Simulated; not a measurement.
Al2Br2F4, singlet, at a GFN2-xTB geometry (such geometries of metal compounds can be far from the true shape); the program with PBE0/3-21G.

The input:
Input:
```yaml
crystal:
  periodic: [false, false, false]
  atoms:
    - {symbol: Al, position_ang: [1.55810956, -0.00134451, 0.00036310]}
    - {symbol: Al, position_ang: [-1.55809240, 0.00136709, 0.00731589]}
    - {symbol: Br, position_ang: [0.00155530, 1.81553385, -0.01098241]}
    - {symbol: F, position_ang: [2.26190107, 0.00238496, 1.47426211]}
    - {symbol: F, position_ang: [2.27338087, -0.00628316, -1.46799452]}
    - {symbol: Br, position_ang: [-0.00158050, -1.81556702, -0.00029714]}
    - {symbol: F, position_ang: [-2.25529235, 0.00631564, 1.48434075]}
    - {symbol: F, position_ang: [-2.27991639, -0.00232106, -1.45783533]}
basis:
  gaussian:
    orbitals: 3-21G.json
hamiltonian:
  xc: pbe0
```
The basis file holds 3-21G in the JSON format of the Basis Set Exchange.

What the program printed (banner, timings and long lists left out):

```
Functional definition: PBE0
1012 factors; integrals over basis functions are off by at most 2.9e-4 eV
mean field evaluation 1: about -163320.9591 eV, gradient 6.3e1 eV
mean field evaluation 2: about -163312.8416 eV, gradient 9.9e1 eV
mean field evaluation 4: about -163327.1062 eV, gradient 1.3e0 eV
mean field evaluation 8: about -163327.2151 eV, gradient 1.2e-2 eV
mean field -163327.21511622 eV, -6002.1644483586 hartree, gradient 5.8e-5 eV, S^2 0.000000; 0 other end points of the search recorded, 0 dependent functions left out
reference -163327.21515655 eV, -6002.1644498407 hartree; 66, 66 occupied and 42, 42 virtual orbitals, 1012 factors
Total energy: -163327.21515655 eV, -6002.1644498407 hartree
```
